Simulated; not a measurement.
The polonium ion Po+, [Hg] 6p3. Method: non-relativistic Kohn-Sham, PBE, spin-polarised, spherical densities, point nucleus; computed with a radial shooting solver on a logarithmic mesh with Libxc functionals. Every spin shell is full or empty, so the densities are truly spherical. Functionals are evaluated on that one density, not self-consistently. Rank these orbital-free kinetic functionals by their error against the exact value of the orbitals, and give that value: Thomas-Fermi, von Weizsacker, TF + vW, TF + vW/9, TF + vW/5, LC94, Perdew 92, Thakkar, Ernzerhof.

Answer. Exact: 20675.3 hartree. From best to worst, with 100 (|E| - |E exact|)/|E exact| (equal figures are ties): LC94 +0.03, Ernzerhof -0.46, Perdew 92 -0.66, TF + vW/9 -0.66, Thakkar -0.78, TF + vW/5 +2.43, Thomas-Fermi -4.53, TF + vW +30.29, von Weizsacker -65.18.

Timing: the run behind this took 0.33 s of wall time on one thread (processor not recorded).
